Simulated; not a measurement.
Mc, configuration [Rn] 5f14 6d10 7p3 6f2 (a chosen configuration; the ground configuration is not known).

Calculated with a radial shooting solver on a logarithmic mesh with Libxc functionals: scalar-relativistic Kohn-Sham, BLYP, spin-polarised, spherical densities, finite nucleus; open shells are filled with parallel spins first (spin-orbit coupling, left out, can overturn this in heavy ions); Fermi nuclear charge, rms radius 6.1 fm (estimated from 0.836 A^(1/3) + 0.57 fm).

Energy parts (hartree):
| part | energy |
|---|---|
| total | -50426.5276 |
| kinetic | 68431.9134 |
| electron-nucleus | -135835.8441 |
| Hartree | 17697.1489 |
| exchange-correlation | -719.7457 |

Orbitals (lengths in bohr, moments of r in powers of bohr; <r^-3> diverges for s and p1/2; r(max) is where P^2 peaks; r(90%) holds 90 % of the orbital's charge):
orbital  occ.  eigenvalue (hartree)   <r^-3>    r(max)       <r>  r(90%)
1s up       1             -7602.731        -  0.004877  0.009300  0.0179
1s down     1             -7602.730        -  0.004877  0.009300  0.0179
2s up       1             -1569.603        -   0.03246   0.03910  0.0621
2s down     1             -1569.603        -   0.03246   0.03910  0.0621
2p up       3             -1155.238   132400   0.03070   0.04012  0.0662
2p down     3             -1155.237   132400   0.03070   0.04012  0.0662
3s up       1             -424.0016        -   0.09458    0.1025   0.152
3s down     1             -424.0008        -   0.09458    0.1025   0.152
3p up       3             -313.9078    35280    0.1042    0.1131   0.170
3p down     3             -313.9070    35280    0.1042    0.1131   0.170
3d up       5             -250.8362     2964   0.08664    0.1048   0.162
3d down     5             -250.8355     2964   0.08664    0.1048   0.162
4s up       1             -123.2809        -    0.2100    0.2186   0.313
4s down     1             -123.2798        -    0.2100    0.2186   0.313
4p up       3             -87.71060    10360    0.2376    0.2478   0.357
4p down     3             -87.70947    10360    0.2376    0.2478   0.357
4d up       5             -63.75053    824.2    0.2407    0.2562   0.377
4d down     5             -63.74936    824.2    0.2407    0.2562   0.377
4f up       7             -42.01779    193.4    0.2023    0.2425   0.368
4f down     7             -42.01666    193.5    0.2023    0.2425   0.368
5s up       1             -33.34984        -    0.4170    0.4292   0.603
5s down     1             -33.34771        -    0.4170    0.4292   0.603
5p up       3             -21.42269     3026    0.4818    0.5004   0.707
5p down     3             -21.42073     3025    0.4818    0.5003   0.707
5d up       5             -12.60085    214.7    0.5289    0.5622   0.808
5d down     5             -12.59844    214.7    0.5289    0.5622   0.808
5f up       7              -4.59607    38.21    0.5767    0.6556   0.980
5f down     7              -4.59279    38.22    0.5767    0.6555   0.980
6s up       1              -6.97016        -    0.8167    0.8612    1.21
6s down     1              -6.96482        -    0.8167    0.8612    1.21
6p up       3              -3.63561    653.7    0.9934     1.075    1.52
6p down     3              -3.63004    654.2    0.9936     1.074    1.52
6d up       5              -1.25882    30.73     1.247     1.444    2.12
6d down     5              -1.24180    31.35     1.244     1.430    2.09
6f up       2              -0.01434  0.08927     7.775     9.102    15.2
7s up       0              -1.09920        -     1.782     1.977    2.81
7s down     0              -1.05412        -     1.764     1.955    2.78
7p up       3              -0.48425    81.34     2.428     2.745    3.94
7p down     0              -0.42302    81.44     2.416     2.768    4.01
7d up       0              -0.10777    2.197     3.918     4.837    7.35

The highest occupied level is 6f up at -0.390 eV. The configuration is held as typed, so some empty levels lie below it. The density falls to 0.001 e/bohr^3 at r = 4.78 bohr. The electron density at the nucleus is 5.386e+07 e/bohr^3 (large components only). Spin moment in Bohr magnetons: 5.

Run time: the run behind this took 0.58 s on one thread (processor not recorded).
